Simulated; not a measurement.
`[CH3][GeH]([SH])[Cl]` + H₂ → `[CH3][GeH2][SH]` + HCl  (hydrogenolysis of a Ge–Cl bond)

Calculated with an electronic-structure code (gas phase, PBE0-D4/def2-TZVP geometries, no zero-point term in ΔE). CCSD(T)/CBS adds triple-zeta CCSD(T) − MP2 to the extrapolated MP2 energy (def2 sets, frozen cores). This one scheme is used for every species. Functionals use def2-TZVPP. For Ge outer-core shells are correlated without core-valence functions, which leaves a few kJ/mol of doubt a bond. Scalar relativity is left out up to krypton. One conformer a species, not always the lowest.

```json
{"level": "r2SCANh-D4", "ΔE (eV)": "0.73"}
{"level": "ωB97M-V", "ΔE (eV)": "0.69"}
{"level": "B2PLYP", "ΔE (eV)": "0.67"}
{"level": "PBE", "ΔE (eV)": "0.65"}
```

(1) What does CCSD(T)/CBS give? (Estimate.)

Largest T1 diagnostic among the species: 0.010.

Answers

(1) The program gave: +0.68 eV. The listed levels differ from it by 0.05, 0.01, -0.01, -0.03 eV.

The D4 term adds +0.09 eV with B3LYP and +0.05 eV with PBE0; it sums over pairs of atoms, weighted by their polarisabilities, and B3LYP, whose exchange is more repulsive, gets the larger term. From r2SCAN to r2SCAN0 (25 % exact exchange), in def2-TZVPP and without D4, ΔE moves by −0.03 eV.

B3LYP here is the variant with VWN-RPA as its local correlation; programs differ in this.

CCSD(T)/CBS has its own doubt, a few kJ/mol and more with outer-core shells, so smaller differences from it don't rank the levels.

Wall-clock times of runs on species here (2 to 9 atoms): CCSD(T)/def2-TZVPP single point (4 runs), 0.1 to 5.5 s each on 2 threads, plus one NVIDIA H100 GPU for 2 of the runs; PBE0-D4/def2-TZVP vibrational analysis (4 runs), 0.15 to 91 s each on 2 threads, plus one NVIDIA H100 GPU for one of the runs. The processor was AMD EPYC 7R13 (where recorded). Some hosts and some GPUs were shared with other jobs. The program was a development build.
